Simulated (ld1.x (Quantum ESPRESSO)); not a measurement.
# Pseudopotential generation for Pa (Z = 91): PAW, PBEsol, fully relativistic.

protactinium (Pa), PAW, made with ld1.x (Quantum ESPRESSO) 7.5 (PBEsol, fully relativistic). Core [Rn], reference 5f2 6d0 7s0 7p0 (charge +3). Waves: 7s (bound, empty): rcut 2.70, rcutus 3.10 bohr; 7s channel at -1.2 Ry: rcut 2.70, rcutus 3.10 bohr; 7p (bound, empty): rcut 2.90, rcutus 3.35 bohr; 7p channel at -0.65 Ry: rcut 2.90, rcutus 3.35 bohr; 6d (bound, empty): rcut 3.05, rcutus 3.25 bohr; 6d channel at -0.7 Ry: rcut 3.05, rcutus 3.25 bohr; 5f (bound): rcut 1.35, rcutus 1.50 bohr; 5f channel at 0.85 Ry: rcut 1.35, rcutus 1.50 bohr. Local part: all-electron potential smoothed inside 1.70 bohr (lloc = -2). Core correction: a·sin(br)/r model core, default radius (ld1.x builds one for every PAW set, though the input has nlcc=.false.). Augmentation charge: PSQ, inside the norm-conserving radii.

Open shells are filled in proportion to 2j + 1 (rel_dist='average').

All-electron outer shells of the reference configuration (PBEsol, scalar-relativistic, ld1.x):

| shell | level (eV) | outermost node (bohr) | outermost maximum (bohr) |
| --- | --- | --- | --- |
| 6s | -67.97 | 0.80 | 1.39 |
| 6p | -44.30 | 0.91 | 1.65 |
| 5f | -24.30 | 0.45 | 1.11 |
| 6d | -21.87 | 1.10 | 2.26 |
| 7s | -21.28 | 1.76 | 3.12 |
| 7p | -15.56 | 2.14 | 3.86 |

What the tests gave:

```json
{
 "Configuration tests": "test run stopped at test 2 of 7 (negative rho), 1 before it not solved; not counted: 5f2 6d1 7s2 7p0 (solver errors, printed error -113 eV)",
 "Density cutoff estimated by the generator": "338 Ry"
}
```

The ghost test of this file was not conclusive.

Generation and tests took about 2.8 s on one core of a shared server CPU.
